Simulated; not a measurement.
CH$_{6}$FNOSi$_{2}$ (`O[Si@@]1([SiH3])N[C@H]1F`), relaxed with RKS PBE-D4/def2-SVP from a rough embedded geometry. The force threshold is 0.03 eV/Å; the program also tests the step.

The species carries charge 0 and has multiplicity 1.

Start:

```xyz
12

O    -0.835    1.256    1.419
Si   -0.098    0.302    0.307
Si    0.965   -1.539    0.997
N    -1.158    0.011   -0.947
C    -0.074    0.730   -1.446
F    -0.271    2.056   -1.845
H    -1.052    2.158    1.078
H     0.121   -2.611    1.541
H     2.017   -1.176    2.028
H     1.784   -2.146   -0.124
H    -1.992    0.727   -0.836
H     0.594    0.232   -2.171
```

```csv
step,energy (eV),largest force (eV/Å),largest move (Å)
1,-23116.4161,4.995,0.000
2,-23117.1035,2.119,0.191
3,-23117.3307,0.372,0.195
4,-23117.4338,0.661,0.200
5,-23117.5086,1.089,0.195
6,-23117.5383,0.532,0.200
7 (rejected),-23117.5362,1.552,0.200
8,-23117.6016,0.339,0.100
9,-23117.6166,0.140,0.100
10,-23117.6185,0.198,0.070
11,-23117.6227,0.076,0.022
12,-23117.6239,0.037,0.046
13,-23117.6241,0.072,0.027
14 (rejected),-23117.6240,0.031,0.048
15,-23117.6244,0.020,0.024
```

End:

```xyz
12

O    -0.406    1.328    1.565
Si   -0.071    0.310    0.275
Si    0.982   -1.594    1.120
N    -1.179    0.123   -1.032
C    -0.122    0.953   -1.498
F    -0.450    2.314   -1.662
H    -0.820    2.172    1.298
H    -0.021   -2.454    1.842
H     2.095   -1.234    2.064
H     1.541   -2.371   -0.040
H    -2.010   -0.195   -1.539
H     0.460    0.647   -2.394
```

Run time 47 s (2 threads of an AMD EPYC 7R13 on a shared host); peak host memory 0.24 GiB.
